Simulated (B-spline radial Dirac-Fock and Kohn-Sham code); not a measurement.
**Electron momentum distribution of Sg⁷⁹⁺: Compton profiles**

System: Sg⁷⁹⁺ in the configuration [Ar] 3d9 (predicted ground configuration).

Method: the impulse approximation on Dirac-Fock orbitals of the configuration average with a finite nucleus. Computed with a radial finite-basis atomic code. pz is in atomic units of momentum; subshell profiles are per electron, for a selection of subshells; open shells are spread over both j values by their weights.

```
 pz  J total  J 2s1/2  J 2p3/2   J 3d5/2
  0   0.5674   0.0212   0.0128    0.0202
1.3   0.5657   0.0211   0.0128    0.0202
1.8   0.5642   0.0210   0.0128    0.0202
2.4   0.5617   0.0209   0.0128    0.0202
3.4   0.5558   0.0207   0.0128    0.0202
4.6   0.5460   0.0203   0.0128    0.0202
6.4   0.5255   0.0196   0.0128    0.0202
8.8   0.4880   0.0183   0.0127    0.0199
 12   0.4241   0.0161   0.0125    0.0190
 17   0.3154   0.0124   0.0118    0.0157
 23   0.2083  0.00813   0.0103    0.0101
 32   0.1135  0.00366  0.00744   0.00400
 44  0.05577  0.00113  0.00407  0.000976
```

J(0) = 0.5674. The 3p3/2 subshell gives the largest part, 21 %.

Mean momentum ⟨p⟩ by subshell (a.u.): 1s1/2 152, 2s1/2 53.8, 2p1/2 68.7, 2p3/2 49.2, 3s1/2 26.4, 3p1/2 31.2, 3p3/2 25.6, 3d3/2 30.5, 3d5/2 29.0.
